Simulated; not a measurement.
Start from `[SiH3]C[Se][SiH3]` and change one atom or group to get `FC[Se][SiH3]`.

PBE0-D4/def2-TZVP geometries, multiplicity 1. Each molecule was computed in one conformer, which needn't be the lowest.

Scalar relativity is left out up to krypton.

| property | `[SiH3]C[Se][SiH3]` |
| --- | --- |
| size of the dipole moment (B3LYP/def2-TZVPP) / D | 1.06 |
| LUMO energy (ωB97M-V/def2-TZVPP) / eV | 1.31 |
| HOMO energy (PBE0/def2-TZVPP) / eV | -6.63 |
| HOMO–LUMO gap (PBE/def2-TZVPP) / eV | 4.24 |
| HOMO–LUMO gap (PBE0/def2-TZVPP) / eV | 6.20 |
| size of the dipole moment (ωB97M-V/def2-TZVPP) / D | 1.08 |

**Question.** What does the change do to each property? (Estimate.)

**Answer.** The calculation gave: 
```tsv
property	`FC[Se][SiH3]`	shift
size of the dipole moment (B3LYP/def2-TZVPP) / D	1.35	0.29
LUMO energy (ωB97M-V/def2-TZVPP) / eV	1.46	0.15
HOMO energy (PBE0/def2-TZVPP) / eV	-7.09	-0.46
HOMO–LUMO gap (PBE/def2-TZVPP) / eV	4.79	0.55
HOMO–LUMO gap (PBE0/def2-TZVPP) / eV	6.79	0.59
size of the dipole moment (ωB97M-V/def2-TZVPP) / D	1.36	0.28
```

With PBE0 the HOMO falls by 0.46 eV and the LUMO rises by 0.13 eV, so the gap widens by about 0.59 eV. PBE moves the HOMO by -0.42 eV and ωB97M-V by -0.49 eV. Dipoles are sizes alone; their direction can turn.

B3LYP here is the variant with VWN-RPA as its local correlation; programs differ in this.

Spin–orbit coupling is left out; it splits and shifts lone-pair levels of the heavy atoms by tenths of an eV.

Positive LUMOs are unbound, so they and the gaps depend on the basis.

Wall-clock times of runs on species here (9 to 12 atoms): PBE0-D4/def2-TZVPP single point (2 runs), 2.3 to 4.4 s each; wB97M-V/def2-TZVPP single point (2 runs), 7.5 to 14 s each; PBE0-D4/def2-TZVP relaxation (2 runs), 26 to 32 s each. They ran on 4 threads of AMD EPYC 7B13. The hosts were shared with other jobs. The program was a development build.
